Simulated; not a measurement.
Results of a calculation; reference values are marked as such.
Species: Lr5+. Configuration: [Rn] 5f12.

Code: a radial shooting solver on a logarithmic mesh with Libxc functionals. Model: Dirac Kohn-Sham, PBE, spin-unpolarised, spherical densities, finite nucleus; open shells fill j = l - 1/2 first; Fermi nuclear charge, rms radius 5.95 fm (estimated from 0.836 A^(1/3) + 0.57 fm).

Energy parts (eV):
total: -1026441.63
kinetic: 1350944.80
electron-nucleus: -2731220.14
Hartree: 369945.17
exchange-correlation: -16111.47

Orbitals (lengths in bohr, moments of r in powers of bohr; r(90%) holds 90 % of the orbital's charge):
orbital  occ.  eigenvalue (eV)      <r^2>  r(90%)
1s1/2       2        -153315.5  0.0001871  0.0215
2s1/2       2        -30003.05   0.002700  0.0753
2p1/2       2        -29105.38   0.001800  0.0643
2p3/2       4        -22275.49   0.002953  0.0801
3s1/2       2        -7883.186    0.01760   0.183
3p1/2       2        -7458.695    0.01557   0.175
3p3/2       4        -5839.354    0.02157   0.204
3d3/2       4        -5172.833    0.01594   0.181
3d5/2       6        -4869.338    0.01750   0.189
4s1/2       2        -2181.550    0.07984   0.381
4p1/2       2        -1980.872    0.07834   0.380
4p3/2       4        -1535.422     0.1035   0.435
4d3/2       4        -1219.891     0.1000   0.435
4d5/2       6        -1142.269     0.1075   0.451
4f5/2       6        -726.6009    0.09566   0.440
4f7/2       8        -704.6576    0.09907   0.447
5s1/2       2        -559.4342     0.3211   0.755
5p1/2       2        -474.6132     0.3394   0.780
5p3/2       4        -355.9870     0.4479   0.896
5d3/2       4        -231.8150     0.5304   0.990
5d5/2       6        -214.3247     0.5730    1.03
6s1/2       2        -130.0149      1.463    1.62
6p1/2       2        -102.8737      1.737    1.78
6p3/2       4         -81.5697      2.396    2.09
5f5/2       6         -74.9605     0.9931    1.42
5f7/2       6         -72.0371      1.045    1.46

The highest occupied level is 5f7/2 at -72.037 eV. For comparison, the ionisation energy in NIST's Atomic Spectra Database is 80 eV (theoretical). In exact Kohn-Sham theory the highest level is minus the ionisation energy, but local and semilocal functionals leave it too shallow, through self-interaction and a potential that decays too fast; potentials with the right tail come closer.

Beside tabulated values, note that spin-unpolarised runs miss the spin-polarisation part of the exchange energy of open shells.

Cost: the run behind this needed 0.25 s of wall time on one thread (processor not recorded).
